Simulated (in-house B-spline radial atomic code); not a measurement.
Whole-atom quantities along the 20-electron series, configuration [Ar] 3d2. Computed with a radial B-spline atomic code at the basis-set limit: non-relativistic Hartree-Fock, average of the configuration, point nuclei.

For ions that NIST doesn't list, the configuration is carried over from the isoelectronic series.

This level leaves out relativity, spin-orbit splitting included, which matters for heavy ions.

| ion | Z | E/Z² (Eh) | Σ<r²> (bohr²) | n(0)/Z³ (bohr⁻³) | Lamb diamagnetic shielding (ppm) | repulsion over attraction |
| --- | --- | --- | --- | --- | --- | --- |
| Cm76+ | 96 | -2.3419 | 0.26698 | 0.7206 | 8331.19 | 0.041999 |
| Bk77+ | 97 | -2.344 | 0.26092 | 0.72079 | 8421.92 | 0.041582 |
| Cf78+ | 98 | ? | ? | ? | ? | ? |
| Es79+ | 99 | -2.3481 | 0.24942 | 0.72115 | 8603.37 | 0.040771 |
| Fm80+ | 100 | -2.3501 | 0.24395 | 0.72133 | 8694.1 | 0.040378 |
| Md81+ | 101 | -2.3521 | 0.23866 | 0.7215 | 8784.82 | 0.039992 |
| No82+ | 102 | -2.354 | 0.23354 | 0.72167 | 8875.55 | 0.039613 |
| Lr83+ | 103 | -2.3559 | 0.22858 | 0.72184 | 8966.28 | 0.039242 |
| Rf84+ | 104 | ? | ? | ? | ? | ? |
| Db85+ | 105 | -2.3595 | 0.21913 | 0.72217 | 9147.73 | 0.038519 |
| Sg86+ | 106 | -2.3613 | 0.21462 | 0.72233 | 9238.46 | 0.038167 |
| Bh87+ | 107 | -2.3631 | 0.21025 | 0.72248 | 9329.18 | 0.037822 |
| Hs88+ | 108 | -2.3648 | 0.20602 | 0.72264 | 9419.91 | 0.037483 |
| Mt89+ | 109 | -2.3665 | 0.20191 | 0.72279 | 9510.64 | 0.03715 |
| Ds90+ | 110 | ? | ? | ? | ? | ? |
| Rg91+ | 111 | -2.3698 | 0.19405 | 0.72308 | 9692.09 | 0.036501 |
| Cn92+ | 112 | -2.3714 | 0.19029 | 0.72322 | 9782.82 | 0.036185 |
| Fl94+ | 114 | -2.3745 | 0.18309 | 0.7235 | 9964.27 | 0.03557 |
| Mc95+ | 115 | -2.376 | 0.17965 | 0.72364 | 10055 | 0.03527 |
| Lv96+ | 116 | -2.3775 | 0.1763 | 0.72377 | 10145.7 | 0.034974 |
| Ts97+ | 117 | -2.379 | 0.17304 | 0.7239 | 10236.4 | 0.034684 |
| Og98+ | 118 | -2.3804 | 0.16987 | 0.72403 | 10327.2 | 0.034399 |

Question: Fill in the row of Cf78+.

Answer: E/Z² (Eh): -2.3461; Σ<r²> (bohr²): 0.25507; n(0)/Z³ (bohr⁻³): 0.72097; Lamb diamagnetic shielding (ppm): 8512.64; repulsion over attraction: 0.041172.

Question: Fill in the row of Rf84+.

Answer: E/Z² (Eh): -2.3577; Σ<r²> (bohr²): 0.22378; n(0)/Z³ (bohr⁻³): 0.72201; Lamb diamagnetic shielding (ppm): 9057; repulsion over attraction: 0.038877.

Question: Fill in the row of Ds90+.

Answer: E/Z² (Eh): -2.3681; Σ<r²> (bohr²): 0.19792; n(0)/Z³ (bohr⁻³): 0.72294; Lamb diamagnetic shielding (ppm): 9601.36; repulsion over attraction: 0.036823.

Question: With what power of Z does the column «Σ<r²> (bohr²)» change over this range?

Answer: A fit of the logarithm of its size against log Z from Z = 96 to 118 has slope -2.19. Unscreened non-relativistic hydrogenic orbitals would give -2.

Timing: 22 timed runs behind this took 0.03 to 0.05 s of wall time each (median 0.05 s), on one thread (processor not recorded).
